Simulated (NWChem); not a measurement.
```
              SMILES    formula       geometry optimised at
-  -----------------  ---------  --------------------------
A           C=CB(N)F    C2H5BFN  B3LYP/6-31G* (spherical d)
B      N[Si](N)(F)Cl  SiN2H4ClF               PBE0/def2-SVP
C  C[CH]([Be][NH2])C    C3H9BeN  B3LYP/6-31G* (spherical d)
D   [F][Be][O][SiH3]   BeSiH3OF         PBE-D3(BJ)/def2-SVP
```

### Question
Rank by dipole moment, lowest first, as NWChem gives it at BP86/6-31G*. Flexible species stand in one conformer each, which need not be the lowest.

### Answer
D (1.02 D), C (1.48 D), A (2.15 D), B (2.82 D)
